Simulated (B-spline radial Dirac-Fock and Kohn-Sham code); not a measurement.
**Pu⁷⁷⁺: scattering cross sections and density moments**

System: Pu⁷⁷⁺ in the configuration [Ne] 3s2 3p5.

Method: configuration-average Dirac-Fock orbitals. Computed with an atomic code on a B-spline grid.

* Sum of ⟨r⟩: 1.384 bohr
* Sum of ⟨r²⟩: 0.1752 bohr²
* Sum of ⟨1/r⟩: 559.09 per bohr
* Langevin diamagnetic susceptibility: -0.139 × 10⁻⁶ cm³/mol
* Lamb shielding (α²/3)Σ⟨1/r⟩: 9924 ppm

Coherent scattering is the Thomson cross section weighted by f₀², without anomalous dispersion; incoherent scattering is Klein-Nishina weighted by S. The Lamb formula is the non-relativistic shielding expression. Electron correlation is left out. A dash stands where the photon energy is too low for the approximation behind that column; near and below the binding energies the other columns are rough too.

```csv
hν (keV),coherent (b),incoherent (b),incoherent per electron (b)
2,191.9,–,–
5,189.9,–,–
10,183.2,–,–
17.4793,166.9,–,–
20,160.3,–,–
50,87.78,3.040,0.179
200,14.66,5.035,0.296
500,3.151,4.378,0.258
```

Incoherent scattering overtakes coherent scattering between 200 and 500 keV.
